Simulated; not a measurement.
`O[SiH2][O][SnH3]`. Total charge 0; spin multiplicity 1. Sn takes the def2 core potential.

Cartesian coordinates in Å:
```
O 0.8358 1.8840 -0.4832
Si 1.3653 0.3279 -0.3589
O 0.3660 -0.6088 0.5094
Sn -1.5637 -0.9774 0.3870
H 0.9103 2.4376 0.2952
H 2.6912 0.2869 0.3106
H 1.4439 -0.1314 -1.7676
H -2.3408 0.2464 1.2807
H -1.7310 -2.5151 1.0928
H -1.9769 -0.9500 -1.2659
```

**Question.** What are the harmonic wavenumbers in cm⁻¹ at PBE0-D4/def2-TZVP (finite differences of forces, unscaled)? (Best estimate.)

**Answer.** The program gave: 34, 51, 93, 260, 348, 459, 510, 523, 646, 698, 702, 705, 770, 845, 897, 941, 972, 1017, 1961, 1966, 1979, 2218, 2231, 3923.

**Question.** Is this a minimum?

**Answer.** Yes, all 24 modes are real.

**Question.** Give the ideal-gas thermochemistry at 298.15 K and 1 bar (rigid rotor, harmonic oscillator; point group C1, symmetry number 1).

**Answer.** Zero-point energy 148.0 kJ/mol; H(298) − E = 170.5 kJ/mol; entropy 377.6 J/(mol·K), of which translation 174.0, rotation 115.8, vibration 87.9; G(298) − E = 57.9 kJ/mol. Modes under 100 cm⁻¹ are hindered rotations or soft bends, so the harmonic entropy is rough.

**Question.** And at 400, 500, 600, 800 and 1000 K?

**Answer.** 
```tsv
T (K)	H − E (kJ/mol)	S (J/mol/K)	G − E (kJ/mol)
400	183.3	414.5	17.5
500	197.8	446.7	-25.6
600	213.6	475.6	-71.7
800	248.4	525.5	-172.0
1000	286.1	567.5	-281.4
```

Wall-clock times of runs on this molecule (10 atoms): PBE0-D4/def2-TZVP relaxation, 55 s; PBE0-D4/def2-TZVP vibrational analysis, 2.1 min. They ran on 4 threads of Arm Neoverse V1. The hosts were shared with other jobs. The program was a development build.
